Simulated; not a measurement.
Reactions of C2H5NS, SMILES `N=CCS`.

Program: an electronic-structure code. Geometries: PBE0-D4/def2-TZVP. ΔE: electronic, gas phase. CCSD(T)/CBS is the MP2 limit (def2-TZVPP, def2-QZVPP) plus CCSD(T) − MP2 in def2-TZVPP, frozen cores. This one scheme is used for every species, atoms too. DFT in def2-TZVPP. No spin–orbit coupling; open shells (•) take unrestricted orbitals. Spin–orbit coupling would lower the free atoms: a little for C, S. One conformer a species, not always the lowest.

| reaction | r2SCAN-D4 (kJ/mol) | PBE0-D4 (kJ/mol) | MP2/CBS(def2) (kJ/mol) | CCSD(T)/CBS(def2) (kJ/mol) |
| --- | --- | --- | --- | --- |
| `N=CCS` → `C=C(N)S` | -13 | -11 | -10 | -2 |
| `N=CCS` → `C=NCS` | 34 | 34 | 34 | 34 |
| `N=CCS` → 2 C• + 5 H• + N• + S• | 3329 | 3353 | 3373 | 3326 |
| `N=CCS` → `CC(N)=S` | -94 | -89 | -87 | -77 |
| `N=CCS` + H₂S → `N=CS` + CH₃SH | -9 | -4 | 0 | 3 |
| `N=CCS` + CH₃SH → `CSCS` + `C=N` | 22 | 22 | 17 | 19 |
| `N=CCS` + CH₃OH → `COCC=N` + H₂S | 23 | 26 | 34 | 26 |
| `N=CCS` + `O[SiH2]S` → `SCO[SiH2]S` + `C=N` | 65 | 65 | 72 | 66 |
| `N=CCS` + H₂ → `CC=N` + H₂S | -72 | -73 | -66 | -73 |
| `N=CCS` + `C#CO` → `C#COC=N` + CH₃SH | -10 | -3 | 1 | 1 |

Largest T1 diagnostic: 0.016, for `CC(N)=S`.

Wall-clock times of runs on species here (2 to 12 atoms): PBE0-D4/def2-TZVPP single point (17 runs), 0.05 to 5.5 s each; PBE0-D4/def2-TZVP vibrational analysis (14 runs), 0.15 s to 3.7 min each. They ran on 2 to 4 threads of various AMD EPYC, Arm Neoverse and Intel Xeon processors (where recorded). Some hosts were shared, and the program was a development build.
